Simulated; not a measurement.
## Ligand exchange: C4H9Br + SiH2(SiH3)Br → C4H12Si + SiH2Br2

Gas-phase species: C4H9Br (2-bromo-2-methylpropane) `CC(C)(C)Br`, singlet; SiH2(SiH3)Br, singlet; C4H12Si `CC(C)(C)[SiH3]`, singlet; SiH2Br2 (dibromosilane) `Br[SiH2]Br`, singlet. The partners trade Br for SiH3: C–Br and Si–SiH3 bonds give way to C–SiH3 and Si–Br.

Shapes, held fixed at every level: PBE0-D4/def2-TZVP. Programs: an electronic-structure code. Electronic energies: no zero-point or thermal term.

```
                level                    kind  ΔE (kJ/mol)  less CCSD(T)/def2-TZVPP
          HF/def2-SVP            Hartree–Fock       -107.7                     -6.5
     SPW92/def2-TZVPP                     LDA        -95.2                     +6.0
 r2SCAN-D4/def2-TZVPP                meta-GGA       -101.7                     -0.5
   PBE0-D4/def2-TZVPP           global hybrid       -100.4                     +0.8
r2SCAN0-D4/def2-TZVPP           global hybrid       -106.4                     -5.2
   wB97M-V/def2-TZVPP  range-separated hybrid       -111.7                    -10.5
   wB97X-V/def2-TZVPP  range-separated hybrid       -103.4                     -2.2
   CCSD(T)/def2-TZVPP   coupled cluster or CI       -101.2                      0.0
```

The highest level, CCSD(T)/def2-TZVPP, gives ΔE = -101.2 kJ/mol; the levels span -111.7 to -95.2. The column of differences is taken from that level and isn't an error. No measured value is set beside it here. Relativity is left out for Br. Outer-core shells of Br are correlated, in sets that cover them unevenly.

Timing: 35 timed runs behind this (inputs of 5 to 17 atoms) took 1.2 s to 4.3 min of wall time each (median 5.5 s), on 2 to 4 threads of various AMD EPYC, Arm Neoverse and Intel Xeon processors (where recorded), plus one NVIDIA H100 GPU for 9 of the runs. Some hosts and some GPUs were shared, so the times are rough. The program was a development build.
